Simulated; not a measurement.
Results of a calculation; reference values are marked as such.
Q: Successive ionisation energies (eV) of one element, from differences of total energies of ions in their ground configurations, starting at charge 22: 595.94, 623.93, 651.90, 728.57, 760.31, 978.44, 1034.5, 1091.7, 1149.8, 1208.9, 1269.0, 1330.0, 1407.3, 1471.3, 1536.1, 1601.9, 1668.6, 1736.2, 1804.6, 2131.5, 2195.3, 2259.5. Code: a radial shooting solver on a logarithmic mesh with Libxc functionals. Model: non-relativistic Kohn-Sham, PBE, spin-polarised, spherical densities, point nucleus; open shells are filled with parallel spins first (spin-orbit coupling, left out, can overturn this in heavy ions); relativity is left out, which matters for an element this heavy. Which element is it?

A: Francium (Z = 87). The first species listed is Fr22+ in [Kr] 4d10 4f14 5s2 5p3, the last Fr43+ in [Kr] 4d8.

Time and hardware: 23 timed runs behind this needed 0.14 to 0.23 s of wall time each (median 0.17 s), on one thread (processor not recorded).
